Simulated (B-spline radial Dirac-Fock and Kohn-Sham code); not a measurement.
## Pa 3p1/2: cross section and angular parameters

System: atomic protactinium, configuration [Rn] 5f2 6d1 7s2; threshold 5001.0 eV (tabulated edge). These are calculated numbers from a B-spline atomic structure program; the model is Dirac-Hartree-Slater photoionisation with a Latter tail; cross sections with all multipoles, angular parameters from the dipole term and its interference with E2.

Input of the calculation (task.json; shells as n, l, electrons):

```json
{"items": [{
  "Z": 91,
  "q": 0,
  "cfg": [[1, 0, 2], [2, 0, 2], [2, 1, 6], [3, 0, 2], [3, 1, 6], [3, 2, 10], [4, 0, 2], [4, 1, 6], [4, 2, 10], [4, 3, 14], [5, 0, 2], [5, 1, 6], [5, 2, 10], [5, 3, 2], [6, 0, 2], [6, 1, 6], [6, 2, 1], [7, 0, 2]],
  "A": 231,
  "rrms": 5.6995,
  "do": "xps",
  "hv": [60, 70.9, 75.1, 76.1, 97.7, 109.0, 138.0, 150, 160.0, 200, 280.0, 331.0, 348.0, 430.0, 451.0, 561.0, 760.0, 800, 923.0, 946.0, 1300.0, 1500.0, 1730.0, 2000, 5750.0, 7920.0, 9251.7, 9490.0, 12000, 15000],
  "edges": {"K": 112601.0, "L1": 21105.0, "L2": 20314.0, "L3": 16733.0, "M1": 5367.0, "M2": 5001.0, "M3": 4174.0, "M4": 3611.0, "M5": 3442.0, "N1": 1387.0, "N2": 1224.0, "N3": 1007.0, "N4": 743.0, "N5": 708.0, "N6": 371.0, "N7": 360.0, "O1": 310.0, "O2": 232.0, "O3": 187.0, "O4": 94.0, "O5": 94.0}
}]}
```

Run with: `python xray2_run.py task.json out`

For linearly polarised light dσ/dΩ = σ/(4π) [1 + β P₂(cos θ) + (δ + γ cos²θ) sin θ cos φ], with θ from the polarisation vector and φ the angle between the beam and the projection of the electron momentum on the plane normal to the polarisation.

```csv
hν (eV),σ (kb),β,γ,δ
5750,17.6,1.180,0.648,0.107
7920,?,?,?,?
9251.7,8.61,1.567,0.014,-0.002
9490,8.24,1.571,0.015,-0.003
12000,5.35,1.589,0.145,0.000
15000,3.41,1.578,0.421,0.007
```

Question: Give the values at 7920 eV.

Answer: σ = 11.1 kb, β = 1.521, γ = 0.084, δ = 0.003.
